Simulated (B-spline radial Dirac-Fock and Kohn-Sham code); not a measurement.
## U³⁴⁺: scattering cross sections and density moments

System: uranium as U³⁴⁺, configuration [Kr] 4d10 4f12.

Level of theory: configuration-average Dirac-Fock orbitals; a radial B-spline solver.

```
Sum of ⟨r⟩                          : 13.08 bohr
Sum of ⟨r²⟩                         : 4.319 bohr²
Sum of ⟨1/r⟩                        : 744.66 per bohr
Langevin diamagnetic susceptibility : -3.42 × 10⁻⁶ cm³/mol
Lamb shielding (α²/3)Σ⟨1/r⟩         : 13220 ppm
```

Coherent scattering is the Thomson cross section weighted by f₀², without anomalous dispersion; incoherent scattering is Klein-Nishina weighted by S. The Lamb formula is the non-relativistic shielding expression. Electron correlation is left out. A dash stands where the photon energy is too low for the approximation behind that column; near and below the binding energies the other columns are rough too.

| hν (keV) | coherent (b) | incoherent (b) | incoherent per electron (b) |
| --- | --- | --- | --- |
| 2 | 2206 | – | – |
| 10 | 1634 | – | – |
| 20 | 900.7 | 9.034 | 0.156 |
| 30 | 550.5 | 13.03 | 0.225 |
| 50 | 275.0 | 17.84 | 0.308 |
| 100 | 92.17 | 21.28 | 0.367 |
| 200 | 27.90 | 20.59 | 0.355 |
| 500 | 5.229 | 16.03 | 0.276 |

Incoherent scattering overtakes coherent scattering between 200 and 500 keV.

Values without a named source are computed, but for edge energies of neutral atoms, which are taken from tables.
